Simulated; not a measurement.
Results of a calculation; reference values are marked as such.
The beryllium ion Be3+, 1 electrons, occupied as 1s0.5 2s0.5 (fractional occupations, a model configuration).

Code: a radial shooting solver on a logarithmic mesh with Libxc functionals. Model: Dirac Kohn-Sham, LDA (Slater exchange, Perdew-Wang correlation), spin-unpolarised, spherical densities, finite nucleus; Fermi nuclear charge, rms radius 2.519 fm.

Energy parts (Ry):
part                     energy
total                  -9.82551
kinetic                 9.76653
electron-nucleus      -19.76219
Hartree                 1.16539
exchange-correlation   -0.99524

Orbitals (lengths in bohr, moments of r in powers of bohr):
| orbital | occ. | eigenvalue (Ry) | <1/r> | <r^4> | <r> |
|---|---|---|---|---|---|
| 1s1/2 | 0.5 | -14.71270 | 4.005 | 0.09010 | 0.3755 |
| 2s1/2 | 0.5 | -3.22882 | 0.9353 | 13.91 | 1.581 |

The highest occupied level is 2s1/2 at -43.930 eV. Summed over all electrons, <r^2> = 1.550 bohr^2, which gives a Langevin (diamagnetic) susceptibility term of -1.23 x 10^-6 cm^3/mol. The density falls to 0.001 e/bohr^3 at r = 2.55 bohr.

Time and hardware: the run behind this took 0.02 s of wall time on one thread (processor not recorded).
